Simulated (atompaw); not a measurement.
## Building the PAW (atompaw) potential for americium (PBEsol, scalar-relativistic).

Am (Z = 95), PAW, made with atompaw 4.2.0.5 (PBEsol, scalar-relativistic). Core [Rn], reference 5f7 6d0 7s0 7p0 (charge +2). Waves: 7s (bound, empty): rc 3.00 bohr; 7s channel at 1.75 Ry: rc 3.00 bohr; 7p (bound, empty): rc 3.00 bohr; 7p channel at -0.1 Ry: rc 3.00 bohr; 6d (bound, empty): rc 3.00 bohr; 6d channel at -0.3 Ry: rc 3.00 bohr; 5f (bound): rc 3.00 bohr; 5f channel at 1 Ry: rc 1.75 bohr. Local part: bessel scheme, radius 2.40 bohr. Core correction: smooth core density matched at 2.40 bohr. Augmentation charge: sinc compensation charge, radius 2.60 bohr; PAW radius 3.00 bohr; waves and projectors: custom rrkj gramschmidtortho.

All-electron outer shells of the reference configuration (PBEsol, scalar-relativistic, ld1.x):

```json
{"shell": "6s", "level (eV)": "-64.56", "outermost node (bohr)": "0.73", "outermost maximum (bohr)": "1.26"}
{"shell": "6p", "level (eV)": "-36.52", "outermost node (bohr)": "0.83", "outermost maximum (bohr)": "1.52"}
{"shell": "5f", "level (eV)": "-16.07", "outermost node (bohr)": "0.41", "outermost maximum (bohr)": "0.96"}
{"shell": "7s", "level (eV)": "-14.65", "outermost node (bohr)": "1.64", "outermost maximum (bohr)": "3.07"}
{"shell": "6d", "level (eV)": "-13.11", "outermost node (bohr)": "1.00", "outermost maximum (bohr)": "2.22"}
{"shell": "7p", "level (eV)": "-9.62", "outermost node (bohr)": "2.07", "outermost maximum (bohr)": "4.04"}
```

(1) Does the generator finish with these settings?

Results:

(1) No. atompaw 4.2.0.5 stopped with "atompaw: The overlap operator has at least one negative eigenvalue!": the overlap operator built from these waves and projectors is not positive definite.

The atompaw run behind this lasted 17 s of wall time on one thread (processor not recorded).
